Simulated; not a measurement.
Start from `C[SiH]1CO1` and change one atom or group to get `B[SiH]1CO1`.

PBE0-D4/def2-TZVP geometries, multiplicity 1.

```tsv
property	`C[SiH]1CO1`
LUMO energy (PBE0/def2-TZVPP) / eV	0.12
LUMO energy (B3LYP/def2-TZVPP) / eV	-0.12
LUMO energy (PBE/def2-TZVPP) / eV	-0.74
HOMO–LUMO gap (PBE0/def2-TZVPP) / eV	7.49
size of the dipole moment (ωB97M-V/def2-TZVPP) / D	2.38
HOMO–LUMO gap (PBE/def2-TZVPP) / eV	5.36
```

Problem. Give the same properties after the change, and the shifts. (An estimate is asked.)

Solution. Computed: 
| property | `B[SiH]1CO1` | shift |
| --- | --- | --- |
| LUMO energy (PBE0/def2-TZVPP) / eV | -2.84 | -2.96 |
| LUMO energy (B3LYP/def2-TZVPP) / eV | -3.03 | -2.91 |
| LUMO energy (PBE/def2-TZVPP) / eV | -3.71 | -2.97 |
| HOMO–LUMO gap (PBE0/def2-TZVPP) / eV | 4.60 | -2.89 |
| size of the dipole moment (ωB97M-V/def2-TZVPP) / D | 1.77 | -0.61 |
| HOMO–LUMO gap (PBE/def2-TZVPP) / eV | 2.67 | -2.69 |

With PBE0 the HOMO falls by 0.08 eV and the LUMO falls by 2.96 eV, so the gap narrows by about 2.88 eV. PBE moves the HOMO by -0.29 eV and ωB97M-V by 0.08 eV. The zero-point energy changes by -43.7 kJ/mol with -3 modes. Dipoles are sizes alone; their direction can turn.

B3LYP here is the variant with VWN-RPA as its local correlation; programs differ in this.

Positive LUMOs are unbound, so they and the gaps depend on the basis.

Wall times of runs on species here (9 to 10 atoms): PBE0-D4/def2-TZVPP single point (2 runs), 2.6 to 3.1 s each; B97M-V/def2-TZVPP single point (2 runs), 9 to 12 s each; PBE0-D4/def2-TZVP relaxation (2 runs), 23 to 34 s each; PBE0-D4/def2-TZVP vibrational analysis (2 runs), 1.7 to 2.3 min each. They ran on 2 threads of Arm Neoverse V2. The hosts were shared with other jobs. The program was a development build.
